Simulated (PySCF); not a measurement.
## Shapes and spin states of FeH₂

These are results of r2SCAN/[Fe def2-TZVP, H def2-TZVP], no relativity, density fitting, PySCF, not measurements.

Relaxations began from a few typed shapes and spin states; open shells are unrestricted. The search is not exhaustive: other isomers or separated fragments can lie lower, and high-lying points may rest on an excited occupation.

Q: Which is the lowest minimum found?
A. quintet C2v: Fe–H 1.620 Å (×2); H–Fe–H 149.4°
B. singlet (closed shell, unstable to spin polarisation) C2v: Fe–H 1.499 Å (×2); H–Fe–H 104.5°
C. broken-symmetry Ms = 1 (⟨S²⟩ 2.80) D∞h: Fe–H 1.613 Å (×2); H–Fe–H 180.0°
D. quintet D∞h: Fe–H 1.641 Å (×2); H–Fe–H 180.0°
E. quintet C2v: Fe–H 1.829 Å (×2), H–H 0.809 Å; Fe–H–H 77.2° (×2), H–Fe–H 25.6°
F. triplet C2v: Fe–H 1.517 Å (×2); H–Fe–H 99.8°
G. broken-symmetry Ms = 1 (⟨S²⟩ 2.85) C2v: Fe–H 1.667 Å (×2), H–H 0.849 Å; Fe–H–H 75.3° (×2), H–Fe–H 29.5°
H. quintet C2v: Fe–H 1.625 Å (×2); H–Fe–H 153.1°

A: H. The others lie at 0.4 (quintet C2v), 4.7 (quintet D∞h, a saddle point), 52.3 (quintet C2v), 76.3 (triplet C2v), 98.9 (broken-symmetry Ms = 1 C2v), 133.8 (broken-symmetry Ms = 1 D∞h, a saddle point), 224.7 (singlet C2v) kJ/mol above it.

Formally Fe is in oxidation state +2, d6, with 4 unpaired electrons (the high-spin count). The Mulliken spin on Fe is 4.06. The polar-tensor charge on Fe, 0.84, is far below the formal one.

For the lowest minimum: other spin states or occupations of the open shell can lie lower.

The electron or spin density has lower symmetry than the nuclear frame for the quintet C2v at 0.4 kJ/mol, quintet D∞h at 4.7 kJ/mol, broken-symmetry Ms = 1 (⟨S²⟩ 2.85) C2v at 98.9 kJ/mol, broken-symmetry Ms = 1 (⟨S²⟩ 2.80) D∞h at 133.8 kJ/mol.

Cost: 8 timed runs behind this (inputs of 3 atoms) needed 7.8 to 61 s of wall time each (median 13 s), on 2 to 4 threads of Arm Neoverse N1 (where recorded). Some hosts were shared with other jobs.
